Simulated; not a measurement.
Results of a calculation; reference values are marked as such.
Ionisation ladder of zinc, from Zn to Zn9+. Each ion is in the ground configuration listed by NIST, and IE = E(next ion) - E(this ion). Level of theory: scalar-relativistic Kohn-Sham, r2SCAN, spin-polarised, spherical densities, finite nucleus; open shells are filled with parallel spins first; meta-GGA in the generalised Kohn-Sham scheme; Fermi nuclear charge, rms radius 3.9283 fm (a radial shooting solver on a logarithmic mesh with Libxc functionals).

species  configuration  IE, Delta-SCF (eV)  -e(HOMO) (eV)     HOMO  IE, NIST (eV)       kind  error (eV)
Zn       [Ar] 3d10 4s2               9.411          6.220       4s          9.394       exp.      +0.017
Zn+      [Ar] 3d10 4s1              18.543         14.872    4s up         17.964       exp.      +0.578
Zn2+         [Ar] 3d10              40.390         31.039       3d         39.723       exp.      +0.666
Zn3+          [Ar] 3d9              60.831         50.203  3d down          59.57       exp.      +1.258
Zn4+          [Ar] 3d8              83.546         71.849  3d down             83  semi-emp.      +0.946
Zn5+          [Ar] 3d7              108.19         95.583  3d down            108  semi-emp.        +0.2
Zn6+          [Ar] 3d6              134.48         121.10  3d down            134  semi-emp.        +0.6
Zn7+          [Ar] 3d5              174.61         159.46    3d up            174  semi-emp.        +0.7
Zn8+          [Ar] 3d4              206.02         190.08    3d up            203  semi-emp.        +3.0
Zn9+          [Ar] 3d3              238.93         222.26    3d up            238     theory        +0.9

Reference values: NIST Atomic Spectra Database (exp. = measured, semi-emp. = semi-empirical, theory = theoretical value adopted there). Errors are taken from the NIST values before rounding. The ionisation energy per charge of the ion left behind rises most, in proportion, at Zn2+ ([Ar] 3d10), from 9.271 to 13.463 eV. Against the entries that are not theoretical the mean signed error is +1.2 % and the largest +3.2 %. Open shells are spherical and high-spin; term and fine-structure splittings are not resolved.

Time and hardware: 11 timed runs behind this took 0.16 to 5.3 s of wall time each (median 0.18 s), on one thread (processor not recorded).
